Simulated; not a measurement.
Reaction (ligand exchange at a Ga–O bond): `C[N](C)[Ga]([OH])[F]` + HBr → `C[N](C)[Ga]([F])[Br]` + H₂O

Gas-phase electronic energies from the program, PBE0-D4/def2-TZVP geometries. CBS: MP2 limit from def2 TZ/QZ plus the TZ coupled-cluster correction, frozen cores. This one scheme is used for every species. Functionals use def2-TZVPP. B3LYP here is the variant with VWN-RPA as its local correlation; programs differ in this. For Br, Ga outer-core shells are correlated without core-valence functions, which leaves a few kJ/mol of doubt a bond. Scalar relativity is left out up to krypton. Each species was taken in one conformer, which may not be the lowest.

`C[N](C)[Ga]([OH])[F]`:

Z-matrix (Å, degrees):
```
C
N 1 1.441
H 1 1.099 2 111.3
H 1 1.091 2 110.8 3 -120.1
H 1 1.099 2 111.3 3 119.8
C 2 1.442 1 114.4 3 -60.0
Ga 2 1.794 1 122.9 3 119.8
H 6 1.099 2 111.3 1 60.0
H 6 1.099 2 111.3 1 -59.8
H 6 1.092 2 111.0 1 -179.9
O 7 1.773 2 123.5 1 -179.9
F 7 1.756 2 119.0 1 0.1
H 11 0.960 7 112.9 2 -180.0
```

HBr:

Z-matrix (Å, degrees):
```
Br
H 1 1.420
```

`C[N](C)[Ga]([F])[Br]`:

```xyz
12

C     1.056   -0.876    0.377
N    -0.010    0.015   -0.003
C     0.330    1.417    0.064
Ga   -1.634   -0.545   -0.523
F    -2.817    0.667   -0.954
Br   -2.250   -2.717   -0.659
H     1.379   -0.692    1.411
H     1.933   -0.746   -0.271
H     0.738   -1.918    0.307
H    -0.518    2.036   -0.232
H     1.172    1.653   -0.600
H     0.621    1.706    1.083
```

H₂O:

```xyz
3

O     0.123    0.207   -0.306
H    -0.040    0.523    0.585
H    -0.083   -0.730   -0.279
```

| species | B3LYP energy (Eh) |
| --- | --- |
| `C[N](C)[Ga]([OH])[F]` | -2235.37055 |
| HBr | -2574.78969 |
| `C[N](C)[Ga]([F])[Br]` | -4733.71959 |
| H₂O | -76.46667 |

Problem. Work out ΔE.

Solution. ΔE = (-4733.71959) + (-76.46667) − (-2235.37055) − (-2574.78969) = -0.02602 Eh = -68.3 kJ/mol. CCSD(T)/CBS gives -75.2 kJ/mol.

Largest T1 diagnostic among the species: 0.013.

In def2-TZVPP, CCSD(T) changes the Hartree–Fock value by +7.2 kJ/mol (the triples alone add +0.0 kJ/mol) and MP2 changes it by +4.7 kJ/mol. From PBE to PBE0 (25 % exact exchange), in def2-TZVPP and without D4, ΔE moves by −5.3 kJ/mol. The D4 term adds −4.0 kJ/mol with B3LYP and −2.2 kJ/mol with PBE0; it sums over pairs of atoms, weighted by their polarisabilities, and B3LYP, whose exchange is more repulsive, gets the larger term.

Wall times of runs on species here (2 to 13 atoms): PBE0-D4/def2-TZVPP single point (4 runs), 0.2 to 6.5 s each on 2 threads, plus one NVIDIA H100 GPU for 2 of the runs; PBE0-D4/def2-TZVP vibrational analysis (3 runs), 0.8 s to 2 min each on 2 threads, plus one NVIDIA H100 GPU for one of the runs; CCSD(T)/def2-TZVPP single point (4 runs), 0.3 to 12 s each on 2 threads, plus one NVIDIA H100 GPU for 2 of the runs; PBE0-D4/def2-TZVP relaxation (4 runs), 0.8 to 32 s each on 2 threads, plus one NVIDIA H100 GPU for 2 of the runs. The processor was AMD EPYC 7R13 (where recorded). Some hosts and some GPUs were shared with other jobs. The program was a development build.
